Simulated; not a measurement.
Species: Pd+. Configuration: [Kr] 4d8.5 5s0.5 (fractional occupations, a model configuration).

Method: Dirac Kohn-Sham, LDA (Slater exchange, VWN5 correlation), spin-unpolarised, spherical densities, finite nucleus; open shells fill j = l - 1/2 first; Fermi nuclear charge, rms radius 4.5318 fm; computed with a radial shooting solver on a logarithmic mesh with Libxc functionals.

Energy parts (hartree):
| part | energy |
|---|---|
| total | -5041.69572 |
| kinetic | 5264.45288 |
| electron-nucleus | -12204.14887 |
| Hartree | 2036.95750 |
| exchange-correlation | -138.95724 |

Orbitals (lengths in bohr, moments of r in powers of bohr):
| orbital | occ. | eigenvalue (hartree) | <r> | <1/r> | <r^2> | small-component weight |
|---|---|---|---|---|---|---|
| 1s1/2 | 2 | -886.9238 | 0.03188 | 48.19 | 0.001374 | 2.83e-02 |
| 2s1/2 | 2 | -129.9221 | 0.1381 | 11.07 | 0.02255 | 5.90e-03 |
| 2p1/2 | 2 | -120.6253 | 0.1172 | 11.06 | 0.01687 | 5.92e-03 |
| 2p3/2 | 4 | -114.7767 | 0.1222 | 10.42 | 0.01820 | 5.69e-03 |
| 3s1/2 | 2 | -23.81545 | 0.3798 | 3.856 | 0.1652 | 1.64e-03 |
| 3p1/2 | 2 | -20.14142 | 0.3717 | 3.764 | 0.1607 | 1.59e-03 |
| 3p3/2 | 4 | -19.12173 | 0.3826 | 3.608 | 0.1701 | 1.53e-03 |
| 3d3/2 | 4 | -12.58936 | 0.3559 | 3.443 | 0.1513 | 1.41e-03 |
| 3d5/2 | 6 | -12.38582 | 0.3594 | 3.402 | 0.1541 | 1.40e-03 |
| 4s1/2 | 2 | -3.62918 | 0.9431 | 1.471 | 1.009 | 4.14e-04 |
| 4p1/2 | 2 | -2.48732 | 1.015 | 1.348 | 1.183 | 3.58e-04 |
| 4p3/2 | 4 | -2.32019 | 1.047 | 1.298 | 1.258 | 3.40e-04 |
| 4d3/2 | 4 | -0.61699 | 1.422 | 0.9540 | 2.461 | 1.96e-04 |
| 4d5/2 | 4.5 | -0.59858 | 1.442 | 0.9399 | 2.535 | 1.91e-04 |
| 4f5/2 | 0 | -0.03313 | 15.93 | 0.07300 | 288.2 | 1.15e-06 |
| 4f7/2 | 0 | -0.03313 | 15.93 | 0.07300 | 288.2 | 1.15e-06 |
| 5s1/2 | 0.5 | -0.44479 | 2.803 | 0.4564 | 8.924 | 4.99e-05 |
| 5p1/2 | 0 | -0.26237 | 3.523 | 0.3588 | 14.21 | 3.08e-05 |
| 5p3/2 | 0 | -0.25170 | 3.629 | 0.3474 | 15.07 | 2.92e-05 |
| 5d3/2 | 0 | -0.08041 | 7.017 | 0.1806 | 57.23 | 9.31e-06 |
| 5d5/2 | 0 | -0.07982 | 7.074 | 0.1794 | 58.14 | 9.28e-06 |
| 6s1/2 | 0 | -0.11333 | 7.247 | 0.1776 | 59.25 | 1.01e-05 |

The highest occupied level is 5s1/2 at -12.103 eV. Summed over all electrons, <r^2> = 38.15 bohr^2, which gives a Langevin (diamagnetic) susceptibility term of -30.2 x 10^-6 cm^3/mol.

The calculation behind this took 0.12 s on one thread (processor not recorded).
